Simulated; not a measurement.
Values are calculated unless marked as measured or tabulated.
Task: These are the eigenvalues of the occupied orbitals of an atom or ion with whole-number occupations (eV). Level of theory: Dirac Kohn-Sham, relativistic LDA (MacDonald-Vosko exchange, VWN5 correlation), spin-unpolarised, spherical densities, finite nucleus; Fermi nuclear charge, rms radius of each element as measured or else 0.836 A^(1/3) + 0.57 fm (a radial shooting solver on a logarithmic mesh with Libxc functionals).

orbital  eigenvalue
1s1/2     -105937.7
2s1/2     -19558.27
2p1/2     -18863.63
2p3/2     -15663.56
3s1/2     -4879.777
3p1/2     -4559.560
3p3/2     -3827.964
3d3/2     -3307.402
3d5/2     -3155.444
4s1/2     -1211.382
4p1/2     -1067.698
4p3/2     -879.9027
4d3/2     -646.9173
4d5/2     -611.8842
4f5/2     -305.0607
4f7/2     -296.1960
5s1/2     -260.0098
5p1/2     -205.5910
5p3/2     -163.1348
5d3/2      -83.3878
5d5/2      -77.2116
6s1/2      -40.2294
6p1/2      -25.0807
6p3/2      -18.3700
7s1/2       -4.0169
6d3/2       -2.5613

Which element is it, and in what charge state? The configuration may be excited. Open shells, if any, fill j = l - 1/2 first.

Result: Z = 89, actinium, charge 0: Ac in [Rn] 6d1 7s2. The list shows which subshells hold electrons but not how many an open one holds; the 1s level, -3893.1 hartree, gives Z - s = 88.2 by -(Z - s)^2/2, which with screening and relativity narrows Z to a few neighbours, and the depths of the outer levels then fix element, charge and occupations together.

Time and hardware: the calculation behind this took 0.17 s on one thread (processor not recorded).
